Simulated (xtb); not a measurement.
xtb input:

```bash
xtb mol.xyz --gfn 2 --sp --chrg 0 --uhf 1
```
mol.xyz:
```
2

Se    -0.00000000    -0.00000000    -0.04270487
H      0.00000000     0.00000000     1.45196548
```

Q: Which total energy does the run end on?

A: -3.64852 Eh (GFN2-xTB).
